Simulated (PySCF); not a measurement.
Dipole moment of molecules with a metal or metalloid centre, at PBE and at CAM-B3LYP.

Values in D, from PySCF. Where two bases are given, the first is that of PBE. CAM-B3LYP is a level with its own limits.

```csv
system,basis,PBE,CAM-B3LYP,PBE − CAM-B3LYP
In(H)(Br)(NH2) singlet,def2-TZVP,2.96,3.06,-0.10
Al(All)(F)(Me) singlet,def2-TZVP,1.88,1.92,-0.04
In(F)(Cl)(Br) singlet,def2-TZVP,1.17,1.25,-0.08
Se(tBu)(SMe) singlet,def2-SVP,1.84,1.89,-0.05
Cl[SiH2]c1ccc([Si](Cl)(Cl)Cl)cc1 singlet,def2-SVP,1.18,1.34,-0.16
Si(H)(OMe)2(SeH) singlet,def2-TZVP,0.58,0.61,-0.03
Mg(Et)(OSiH3) singlet,def2-TZVP,2.28,1.98,0.29
F[SiH](F)[O][GeH3] singlet,def2-TZVP,2.13,2.24,-0.11
B(CCH)(H)(Me) singlet,def2-TZVP,0.64,0.57,0.07
Te(SiMe3)(GeH3) singlet,def2-SVP,1.91,1.92,-0.02
Zn(Me)(OSiH3) singlet,def2-TZVP,2.52,2.41,0.12
CB(C)C#C[Si](F)(F)F singlet,def2-TZVP,3.45,3.57,-0.12
Si(Me)(OH)2(OiPr) singlet,def2-SVP,1.12,1.13,-0.01
C[SiH2]C#C[SiH2]Cl singlet,def2-TZVP,1.45,1.45,0.00
Ge(Cl)2(Br)(Vi) singlet,def2-TZVP,2.73,2.85,-0.12
Bi(H)2(NMe2) singlet,def2-TZVP,0.94,1.09,-0.15
CB(C)[NH][GeH3] singlet,def2-TZVP,0.92,0.92,0.00
F[SiH2]S[SiH2]F singlet,def2-TZVP,0.12,0.11,0.01
Si(Cl)(Br)2(NH2) singlet,def2-TZVP,2.40,2.45,-0.05
Al2(mu-Cl)2(F)4 singlet,def2-TZVP,0.00,0.00,0.00
Al(F)(Me)(Ph) singlet,def2-SVP,1.69,1.73,-0.04
Si(H)(Vi)(OMe)(NH2) singlet,def2-TZVP,0.90,0.95,-0.05
Sn(H)2(Me)2 singlet,def2-TZVP,0.79,0.72,0.08
Be(Me)(OMe) singlet,def2-TZVP,1.08,1.12,-0.03
```

The mean difference from CAM-B3LYP is -0.03 D (median -0.04) and the mean absolute one 0.07 D (median 0.05); PBE lies above in 6 and below in 18 of 24 cases. It is closest for Al2(mu-Cl)2(F)4 singlet (0.00), C[SiH2]C#C[SiH2]Cl singlet (0.00), CB(C)[NH][GeH3] singlet (0.00) and furthest off for Mg(Et)(OSiH3) singlet (0.29), Cl[SiH2]c1ccc([Si](Cl)(Cl)Cl)cc1 singlet (-0.16), Bi(H)2(NMe2) singlet (-0.15).
